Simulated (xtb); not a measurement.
C4H11NSi, SMILES C[SiH2]N=C(C)C. All values are semi-empirical tight-binding results from xtb (GFN2-xTB unless named), good for trends rather than for accurate numbers. Coordinates come from a GFN2-xTB optimisation. This is a generated structure with no PubChem entry under its InChIKey; it may be hypothetical. One conformer was computed; it need not be the lowest.

A frequency run showed that this geometry is not a minimum.

Computed properties:
```
Item                                              Result
-----------------------------------------  -------------
point group as xtb finds it                           Cs
orbital gap                                      2.97 eV
dipole moment                                     2.33 D
static polarisability (D4 model)              85.6 bohr³
solvation energy, GFN2-xTB/ALPB(water)     -2.2 kcal/mol
solvation energy, GFN2-xTB/ALPB(methanol)  -6.0 kcal/mol
```
